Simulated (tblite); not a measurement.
Question: What does the GFN2-xTB structure of `O=CC(F)(F)[Si@@H]1C[SiH2][SiH2]1` look like in three dimensions?

Answer: 
```xyz
17
C3H8F2OSi3 angstrom
O     -1.9457   -0.0875   -1.9338
C     -2.3730   -0.2237   -0.8151
C     -1.6170   -0.7723    0.3181
F     -2.4339   -1.2153    1.3230
F     -0.8099   -1.8297    0.0007
Si    -0.4395    0.6565    1.0268
C      0.7026    1.1084   -0.4505
Si     2.2566   -0.0075   -0.1369
Si     1.3503   -0.5301    1.9870
H     -3.3506    0.1893   -0.4992
H     -1.4287    1.6788    1.4075
H      0.2391    0.9290   -1.4191
H      0.9660    2.1648   -0.4413
H      2.3797   -1.0762   -1.1285
H      3.5002    0.7730   -0.1970
H      1.0960   -1.9034    2.4320
H      1.9008    0.1581    3.1659
```

Orientation and origin are arbitrary. Atoms count from 1 in this order. Si6 (SiH silicon) has angles from 88.9° to 139.1°. Si8 (SiH2 silicon) has angles from 88.0° to 118.6°. Si9 (SiH2 silicon) has angles from 79.3° to 123.1°. Of the pairs four or more bonds apart, O1···H12 is among the closest relative to their van der Waals radii: 2.46 Å, 91 % of the sum of Bondi's values.

Bonds between heavy atoms (Å): O1=C2 1.205, C2–C3 1.469, C3–F4 1.369, C3–F5 1.368, C3–Si6 1.983, Si6–C7 1.921, C7–Si8 1.939, Si8–Si9 2.368, Si6–Si9 2.352.

The geometry is computed with GFN2-xTB (gas phase).

Point group: C1 (no symmetry element, even within 0.4 Å). Its GFN2-xTB frequencies are all real (lowest 31 cm⁻¹). One conformer, not necessarily the lowest (O1–C2–C3–F4 -160°, C2–C3–Si6–C7 -61°, C3–Si6–C7–Si8 -94°, Si6–C7–Si8–Si9 -10°, C7–Si8–Si9–Si6 8°, C3–Si6–Si9–Si8 97°). 3 starts were optimised and ended at 0.00, 0.00 and 0.83 kcal/mol (GFN2-xTB); the lowest of these is shown.

Wall times with 17 atoms in the input: GFN2-xTB harmonic vibrations run, 1.5 s; GFN2-xTB geometry optimisation, 2.9 s. They ran on one thread of Arm Neoverse N1. Each time covers all that its run computed. The hosts were shared with other jobs.
